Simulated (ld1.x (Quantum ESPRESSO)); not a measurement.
## Building the TM potential for francium (LDA (PZ), non-relativistic).

```json
{"Element": "Fr (Z = 87)", "Generator": "ld1.x (Quantum ESPRESSO) 7.5", "Type": "norm-conserving Troullier–Martins (Kleinman–Bylander form)", "Functional": "LDA (PZ)", "Relativity": "non-relativistic", "Frozen core": "[Xe] 4f14 5d10", "Valence charge": "9", "Reference configuration": "6s2 6p6 6d0 7s0.5 7p0.5", "Partial waves": "6s (bound): rc 1.90 bohr; 6p (bound): rc 3.10 bohr; 6d (bound, empty): rc 3.75 bohr", "Local potential": "all-electron potential smoothed inside 2.20 bohr (lloc = -2)", "Core correction": "Bessel-smoothed model core inside 1.90 bohr"}
```

Occupied shells without a wave of their own: 7p, 7s. They enter only through the test configuration that unscreens the potential, and ld1.x also counts them in the model core charge.

Poles of the logarithmic derivatives, all-electron (AE) and pseudo (PS). s: poles at -1.7, 1.5 (AE) and -1.7, 1.4, 3.9 (PS) Ry. p: poles at -0.9, 2.1 (AE) and -0.9, 1.8, 4.6 (PS) Ry. d: poles at 0.4, 3.6 (AE) and 0.4, 3.1 (PS) Ry. Test radius 4.07 bohr.

- Cutoffs needed: 30 Ry and 50 Ry (the cutoffs (Ry, on a coarse ladder) from which the occupation-weighted sum of valence levels, in a spherical-Bessel basis at the reference potential, stays within 10 and 1 mRy of its value at 400 Ry)
- Ghost test: no extra level below or beside the all-electron valence levels (s, p, d, f tested) (spherical-Bessel basis up to 400 Ry, 20 bohr box)
- Configuration tests: 1 of 9 tests not solved or not reliable; not counted: 6s2 6p6 6d0 7s0.5 7p0 (solver errors, printed error -2.3 eV)

ld1.x takes every shell without a wave as core, so the model core holds the 7p, 7s electrons as well and exchange and correlation see them twice. This cancels in the reference configuration, but the file is broken for other ones, and its errors say nothing about a proper core correction.

Time and hardware: the calculation behind this needed 4.2 s of wall time on one thread (processor not recorded).
